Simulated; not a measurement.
The numbers below are computed, except where a source is named.
All-electron atom: Ds in [Rn] 5f14 6d9 7s1 (a chosen configuration; the ground configuration is not known).

Level of theory: non-relativistic Kohn-Sham, TASK exchange with Perdew-Wang LDA correlation, spin-unpolarised, spherical densities, point nucleus; meta-GGA in the generalised Kohn-Sham scheme; relativity is left out, which matters for an element this heavy (a radial shooting solver on a logarithmic mesh with Libxc functionals).

Energy parts (Ry):
| part | energy |
|---|---|
| total | -78455.2898 |
| kinetic | 78437.4459 |
| electron-nucleus | -186049.0799 |
| Hartree | 30318.2989 |
| exchange-correlation | -1161.9547 |

Orbitals (lengths in bohr, moments of r in powers of bohr):
\begin{tabular}{lrrrr}
orbital & occ. & eigenvalue (Ry) & <r^4> & <r> \\ \hline
1s & 2 & -10709.28 & 1.598e-07 & 0.01374 \\
2s & 2 & -1929.961 & 0.00002430 & 0.05712 \\
2p & 6 & -1877.925 & 0.00001491 & 0.04807 \\
3s & 2 & -517.6983 & 0.0007402 & 0.1403 \\
3p & 6 & -491.2539 & 0.0006306 & 0.1325 \\
3d & 10 & -441.6801 & 0.0003880 & 0.1140 \\
4s & 2 & -144.6179 & 0.01258 & 0.2902 \\
4p & 6 & -131.6140 & 0.01247 & 0.2872 \\
4d & 10 & -107.1349 & 0.01184 & 0.2784 \\
4f & 14 & -72.66809 & 0.009647 & 0.2571 \\
5s & 2 & -34.65302 & 0.1836 & 0.5712 \\
5p & 6 & -28.97914 & 0.2074 & 0.5854 \\
5d & 10 & -18.66877 & 0.2773 & 0.6200 \\
5f & 14 & -5.56240 & 0.6064 & 0.7186 \\
6s & 2 & -5.23768 & 4.049 & 1.225 \\
6p & 6 & -3.39889 & 6.099 & 1.340 \\
6d & 9 & -0.59686 & 28.57 & 1.823 \\
7s & 1 & -0.24140 & 415.5 & 3.653 \\
\end{tabular}

The highest occupied level is 7s at -3.284 eV. Summed over all electrons, <r^2> = 84.94 bohr^2, which gives a Langevin (diamagnetic) susceptibility term of -67.3 x 10^-6 cm^3/mol. Virial ratio -V/T = 2.00023. The density falls to 0.001 e/bohr^3 at r = 4.56 bohr. The electron density at the nucleus is 9.658e+05 e/bohr^3.

The run behind this took 0.19 s of wall time on one thread (processor not recorded).
